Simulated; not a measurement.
Values are calculated unless marked as measured or tabulated.
The fluorine ion F1.5+, 7.5 electrons, occupied as [He] 2s2 2p(up 2, down 1.5) (fractional occupations, a model configuration). Code: a radial shooting solver on a logarithmic mesh with Libxc functionals. Model: scalar-relativistic Kohn-Sham, r2SCAN, spin-polarised, spherical densities, finite nucleus; meta-GGA in the generalised Kohn-Sham scheme; Fermi nuclear charge, rms radius 2.8976 fm.

X-ray form factor f0, the Fourier transform of the density (f0(0) = 7.5):

| sin(theta)/lambda (1/angstrom) | f0 (electrons) |
|---|---|
| 0.05 | 7.390 |
| 0.1 | 7.074 |
| 0.15 | 6.597 |
| 0.2 | 6.016 |
| 0.25 | 5.391 |
| 0.3 | 4.772 |
| 0.4 | 3.681 |
| 0.5 | 2.869 |
| 0.6 | 2.320 |
| 0.8 | 1.740 |
| 1 | 1.484 |
| 1.25 | 1.291 |
| 1.5 | 1.125 |
| 2 | 0.815 |

The run behind this needed 0.09 s (wall time) on one thread (processor not recorded).
